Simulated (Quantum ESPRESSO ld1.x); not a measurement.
The numbers below are computed, except where a source is named.
U+, configuration [Rn] 5f3 7p2 (not the ground configuration). Code: ld1.x of Quantum ESPRESSO 7.5. Model: Dirac Kohn-Sham, PBEsol, spin-unpolarised, spherical densities, point nucleus; open shells fill j = l - 1/2 first.

Normalised radial functions P(r) = r R(r) (large component), r in bohr:

r,6p3/2,7p3/2
0.0007573,0.0007,0.0003
0.001234,0.0018,0.0006
0.00201,0.0043,0.0015
0.003248,0.0099,0.0035
0.005291,0.0226,0.0080
0.008619,0.0481,0.0170
0.01404,0.0921,0.0325
0.02287,0.1447,0.0511
0.03726,0.1498,0.0529
0.0607,0.0117,0.0041
0.09889,-0.2022,-0.0714
0.1611,-0.0713,-0.0248
0.2624,0.3038,0.1072
0.4275,-0.0913,-0.0348
0.6964,-0.4200,-0.1415
1.135,0.4600,0.1777
1.848,0.8438,0.1755
3.011,0.3312,-0.3277
4.905,0.0355,-0.5224
7.99,0.0006,-0.1882
13.02,0.0000,-0.0137

6p3/2: eigenvalue -29.993 eV, 4 radial nodes at r = 0.0623, 0.175, 0.402, 0.914 bohr, <r> = 1.87 bohr, 90 % of the charge inside 2.68 bohr. 7p3/2 (empty): eigenvalue -6.371 eV, 5 radial nodes at r = 0.0623, 0.175, 0.400, 0.893, 2.24 bohr, <r> = 4.86 bohr, 90 % of the charge inside 6.91 bohr.

The run behind this took 2.3 s (wall time) on one thread (processor not recorded).
